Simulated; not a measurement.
The numbers below are computed, except where a source is named.
How relativity changes the ionisation of the einsteinium ion Es+ ([Rn] 5f11 7s1) to Es2+ ([Rn] 5f11). Spin-unpolarised spherical Kohn-Sham, BLYP, point nucleus unless stated (finite: rms radius 5.8505 fm), a radial shooting solver on a logarithmic mesh with Libxc functionals. A level marked "c x" has the speed of light scaled by that factor and shares open shells by 2j + 1; other Dirac levels either fill j = l - 1/2 first or share by 2j + 1.

| level | E(Es+) (hartree) | E(Es2+) (hartree) | IE (eV) | HOMO | <r> HOMO (bohr) |
|---|---|---|---|---|---|
| non-rel. | -30550.5092 | -30550.1267 | 10.407 | 7s | 4.171 |
| scalar-rel. | -33832.1772 | -33831.7133 | 12.622 | 7s | 3.527 |
| scalar-rel., finite nucleus | -33795.6417 | -33795.1788 | 12.595 | 7s | 3.533 |
| Dirac, 2j+1 shares | -34008.2645 | -34007.8002 | 12.633 | 7s1/2 | 3.530 |
| Dirac, low j first | -34008.3486 | -34007.8847 | 12.622 | 7s1/2 | 3.532 |
| Dirac, 2j+1 shares, finite nucleus | -33970.7712 | -33970.3080 | 12.606 | 7s1/2 | 3.536 |
| Dirac, c x 1.25 | -32491.6233 | -32491.1989 | 11.550 | 7s1/2 | 3.805 |
| Dirac, c x 5 | -30653.1822 | -30652.7978 | 10.461 | 7s1/2 | 4.152 |

NIST Atomic Spectra Database: 12.2 eV (semi-empirical). The relativistic part of the total energy of Es+ is -3420 hartree (Dirac, 2j+1 shares, finite nucleus), 11 % of the non-relativistic value. Spin polarisation and multiplet splitting of open shells are left out at every level.

Beside tabulated values, note that relativity, absent from the non-relativistic runs, is large for the heavy elements, and spin-unpolarised runs miss the spin-polarisation part of the exchange energy of open shells, and scalar-relativistic runs lack spin-orbit coupling.

Time and hardware: 16 timed runs behind this took 0.14 to 0.24 s of wall time each (median 0.21 s), on one thread (processor not recorded).
